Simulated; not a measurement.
Reaction: CH4Si (methylidenesilane, SMILES C=[SiH2]) → CH4Si (parent SMILES C=[SiH2], triplet)
Each species at its own B3LYP-D3(BJ)/def2-TZVP minimum.

Total energies in hartree. UHF or UKS for unpaired electrons; spin-orbit terms are left out. Cores are frozen in correlated methods. No relativity. The restricted determinant of CH4Si (C=[SiH2], singlet) is unstable towards broken spin symmetry in at least one set run. The spin of CH4Si (parent SMILES C=[SiH2], triplet) was assumed, and the state is the lowest solution found for it.

```tsv
species	HF/cc-pV(T+d)Z	CCSD(T)/cc-pV(T+d)Z	HF/cc-pV(Q+d)Z	CCSD(T)/cc-pV(Q+d)Z	CCSDT(Q)/cc-pV(T+d)Z
1: CH4Si (SMILES C=[SiH2])	-329.08975	-329.42985	-329.09617	-329.45243	-329.43169
2: CH4Si (parent SMILES C=[SiH2], triplet)	-329.07373	-329.37071	-329.07972	-329.39194	-329.37226
```

### Question
Work out the adiabatic triplet-singlet gap (0 K, harmonic B3LYP-D3(BJ) zero-point energies) in kJ/mol: take Hartree-Fock from cc-pV(Q+d)Z, extrapolate the CCSD(T) correlation energy as X^-3 (X = 3, 4), and add CCSDT(Q) - CCSD(T) in cc-pV(T+d)Z. The further terms named in the bracket sum to -0.00213 hartree. 1 hartree = 2625.5 kJ/mol.

### Answer

Species 1: correlation (64·(-0.35626) - 27·(-0.34010))/37 = -0.36805; step -0.00184; E1 = -329.09617 + (-0.36805) + (-0.00184) = -329.46606
Species 2: correlation (64·(-0.31222) - 27·(-0.29698))/37 = -0.32334; step -0.00155; E2 = -329.07972 + (-0.32334) + (-0.00155) = -329.40461
-1·E1 +1·E2 -0.00213 = 0.05932 hartree = 155.7 kJ/mol.
